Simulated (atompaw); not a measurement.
**polonium (Po): one change to a PAW (atompaw) potential, before and after**

Po (Z = 84), PAW, made with atompaw 4.2.0.5 (PBE, scalar-relativistic). Core [Xe] 4f14, reference 5d10 6s2 6p4. Waves: 6s (bound): rc 2.50 bohr; 6s channel at 1.85 Ry: rc 1.65 bohr; 6p (bound): rc 2.50 bohr; 6p channel at 1.5 Ry: rc 2.50 bohr; 5d (bound): rc 1.15 bohr; 5d channel at -2.05 Ry: rc 1.15 bohr. Local part: bessel scheme, radius 2.00 bohr. Core correction: smooth core density matched at 1.75 bohr. Augmentation charge: gaussian compensation charge, radius 2.25 bohr; PAW radius 2.50 bohr; waves and projectors: custom rrkj gramschmidtortho.

Change: local potential bessel scheme, radius 1.44 bohr.

Cutoffs: the cutoffs (Ry, on a coarse ladder) from which the occupation-weighted sum of valence levels, in a spherical-Bessel basis at the reference potential, stays within 10 and 1 mRy of its value at 400 Ry; they do not see the model core or the augmentation charge, which bear on the density cutoff.

Problem. What does the change do?

Solution. The potential gets neither clearly harder nor softer (90 Ry and 160 Ry → 90 Ry and 180 Ry); a bound ghost appears in s, which as a rule spoils a file; the range in which the s phases agree narrows (upper end 3.4 → -0.8). A state that the projectors do not describe sees the local part alone, so a deeper or shallower local part can create or remove a ghost.

```tsv
quantity	base	changed
cutoff, loose	90 Ry	90 Ry
cutoff, tight	160 Ry	180 Ry
bound ghosts	none	s
s: phases at 2.51 bohr within 0.05 rad from the reference energy up to (Ry; the scan ends near 5)	3.4	-0.8
p: phases at 2.51 bohr within 0.05 rad from the reference energy up to (Ry; the scan ends near 5)	4.7	4.2
d: phases at 2.51 bohr within 0.05 rad from the reference energy up to (Ry; the scan ends near 5)	to the end of the scan	to the end of the scan
lowest overlap eigenvalue by channel	s 0.23, p 0.51, d 0.85	s 0.25, p 0.45, d 0.82
```

 A true bound ghost makes a file unfit for plane-wave use even where its test errors are small: the radial tests pick states by their node count and pass the ghost by. The cutoffs see the waves, projectors and local potential, not the compensation charge or the core.

The phases are scanned on a grid, which can step over a narrow ghost, so a range of agreement may be shorter than given.

Time and hardware: of two timed runs behind this, the shorter needed 7 s of wall time and the longer 7.2 s, on one thread (processor not recorded).
